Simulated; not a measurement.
Mt, configuration [Rn] 5f14 6d6.5 7s2 7d0.5 (fractional occupations, a model configuration). All-electron calculation, scalar-relativistic Kohn-Sham, PBE, spin-unpolarised, spherical densities, finite nucleus; Fermi nuclear charge, rms radius 6.02 fm (estimated from 0.836 A^(1/3) + 0.57 fm). Program: a radial shooting solver on a logarithmic mesh with Libxc functionals.

Local quantities along the radius. ELF = 1/(1 + alpha^2) is the electron localisation function; alpha = (tau - tau_W)/tau_unif compares the Pauli kinetic energy density with that of the uniform gas. tau is taken from the large components.

```
   r/bohr * ELF (the largest magnitude, 1, reaches the edge; | marks zero)
0.0008021 |                                                      *
 0.001159 |                                                      *
 0.001675 |                                                      *
   0.0024 |                                                      *
 0.003468 |                                                      *
 0.005011 |                                                     *
 0.007239 |                                               *
  0.01046 |                           *
  0.01511 |                  *
  0.02184 |                               *
  0.03155 |                                        *
  0.04522 |                            *
  0.06534 |                    *
   0.0944 |                                     *
   0.1364 |                      *
   0.1971 |                             *
   0.2847 |                                  *
   0.4114 |                 *
   0.5944 |                                  *
    0.852 |                        *
    1.231 |                           *
    1.779 |                       *
     2.57 |                      *
    3.713 |             *
    5.364 *
    7.751 *
     11.2 *
    16.05 |*
    23.19 *
    33.51 *
```

On this mesh the ELF has minima near r = 0.015, 0.054, 0.16, 0.41 bohr, which separate the shells, and maxima near 0.032 (0.75), 0.094 (0.69), 0.24 (0.70), 0.59 (0.64), 1.2 (0.50), 2.6 (0.42).

Run time: the run behind this took 0.25 s (wall time) on one thread (processor not recorded).
